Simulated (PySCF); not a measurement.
F₆In₂, singlet, at a GFN2-xTB geometry (such geometries of metal compounds can be far from the true shape) (all electrons, no relativity). Base run: PySCF with PBE0/STO-3G.

Geometry (Å):
```xyz
8

In     1.7410    -0.0146    -0.0108
In    -1.7410     0.0146     0.0108
F      0.0110     1.3181    -0.0047
F      2.5715     0.7045     1.5972
F      2.5395    -0.7473    -1.6287
F     -0.0110    -1.3181     0.0047
F     -2.5515    -0.6932     1.6338
F     -2.5595     0.7360    -1.6023
```
All else is at PySCF's defaults.
Base energy -11959.19779 Eh.

Variants of this job, named by their change:

| change | ΔE vs base (mEh) | grid points | electrons on the grid | outcome |
|---|---|---|---|---|
| base | 0.000 | 129320 | 152.00016 | converged |
| grids.level = 0 | -81.221 | 12128 | 152.05139 | converged |
| grids.prune = dft.gen_grid.sg1_prune | - | - | - | input refused |
| grids.atom_grid = (30, 110) | -270.7 | 19608 | 152.02029 | converged |
| grids.atom_grid = (150, 974) | 0.008 | 621912 | 152.00000 | converged |
| grids.prune = off | -0.001 | 218360 | 152.00016 | converged |
| grids.level = 1 | -0.092 | 47976 | 152.00020 | converged |
| grids.level = 2 | -0.336 | 97712 | 152.00015 | converged |
| grids.atom_grid = (99, 590) | 0.037 | 249096 | 151.99999 | converged |
| grids.atom_grid = (50, 194) | -0.788 | 52088 | 152.00025 | converged |
| grids.becke_scheme = stratmann | -0.032 | 129320 | 152.00010 | converged |

- grids.prune = dft.gen_grid.sg1_prune: ended with `IndexError: index 49 is out of bounds for axis 0 with size 19`
